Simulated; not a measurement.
Species: the californium ion Cf62+. Configuration: [Kr]. Calculated with a radial shooting solver on a logarithmic mesh with Libxc functionals: scalar-relativistic Kohn-Sham, exchange-only LDA, spin-polarised, spherical densities, point nucleus.

Unscreened Slater integrals over Kohn-Sham orbitals (eV). They are taken over the spin-up orbitals.

F0(4p,4p): 87.470
F2(4p,4p): 45.152
F0(4p,4s): 89.705
G1(4p,4s): 59.529
F0(4p,3d): 110.44
F2(4p,3d): 32.723
G1(4p,3d): 10.551
G3(4p,3d): 10.781
F0(4p,3p): 108.67
F2(4p,3p): 34.774
G0(4p,3p): 9.5953
G2(4p,3p): 11.449
F0(4s,4s): 92.257
F0(4s,3d): 114.80
G2(4s,3d): 11.623
F0(4s,3p): 112.86
G1(4s,3p): 11.918
F0(3d,3d): 197.22
F2(3d,3d): 101.21
F4(3d,3d): 65.297
F0(3d,3p): 184.98
F2(3d,3p): 88.896
G1(3d,3p): 96.793
G3(3d,3p): 64.192
F0(3p,3p): 178.10
F2(3p,3p): 88.577

Run time: the calculation behind this took 0.19 s on one thread (processor not recorded).
